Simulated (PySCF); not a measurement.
Nb (SMILES [Nb]), sextet (core potentials on Nb).

Input for PySCF:
```python
from pyscf import gto, scf, dft

mol = gto.M(
    atom='''
Nb    0.00000000    0.00000000    0.00000000
''',
    basis='def2-svp',
    ecp={'Nb': 'def2-svp'},
    spin=5,
    verbose=4,
)

mf = dft.UKS(mol)
mf.xc = 'b3lyp'
mf.kernel()
```

### Question
Estimate the total energy that B3LYP/def2-SVP run with PySCF returns for this input.

### Answer
-56.825409 Ha

### Question
Predict the number of basis functions from B3LYP/def2-SVP.

### Answer
31

### Question
What is the computed HOMO energy (B3LYP/def2-SVP)?

### Answer
-4.11 eV

These values belong to the state on which the SCF converged, which isn't shown to be the lowest.
